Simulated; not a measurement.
Reactions of C2H5FSi (`FC1C[SiH2]1`).

Program: an electronic-structure code. Geometries: PBE0-D4/def2-TZVP. ΔE: electronic, gas phase. CCSD(T)/CBS adds triple-zeta CCSD(T) − MP2 to the extrapolated MP2 energy (def2 sets, frozen cores). This one scheme is used for every species. DFT in def2-TZVPP. Elements past krypton have def2 core potentials. For Br, Ge, In outer-core shells are correlated without core-valence functions, which leaves a few kJ/mol of doubt a bond. Scalar relativity is left out up to krypton. One conformer a species, not always the lowest.

```csv
reaction,CCSD/CBS(def2) (kJ/mol),ωB97X-V (kJ/mol),r2SCAN-D4 (kJ/mol)
`FC1C[SiH2]1` + `C[Si@H](F)[C@@H](F)Cl` → `C[Si@H]1C[C@H]1F` + `F[SiH2]C(F)Cl`,12,12,14
`FC1C[SiH2]1` + `[F][In]([F])[Cl]` → `F[C@H]1C[Si@@H]1F` + `[F][InH][Cl]`,-94,-91,-93
`FC1C[SiH2]1` + `F[CH2][GeH2][Br]` → `F[C@H]1C[Si@@H]1Br` + `F[CH2][GeH3]`,-5,-3,-6
`FC1C[SiH2]1` + `CC(C)[O][AlH][Cl]` → `F[C@H]1C[Si@@H]1Cl` + `CC(C)[O][AlH2]`,87,83,85
`FC1C[SiH2]1` + H₂ → `C1C[SiH2]1` + H–F,-130,-112,-111
```

Give the CCSD(T)/CBS values in the same order. (An estimate is asked.)

The calculation gave: 12, -90, -6, 86, -127 kJ/mol.

Largest T1 diagnostic: 0.016, for `[F][In]([F])[Cl]`.

Wall-clock times of runs on species here: PBE0-D4/def2-TZVP vibrational analysis (12 runs), 0.15 s to 4.1 min each. They ran on 2 to 4 threads of Arm Neoverse V1 or Intel Xeon Platinum 8175M (where recorded), plus one NVIDIA H100 GPU for one of the runs. Some shared hosts and GPUs; development build.
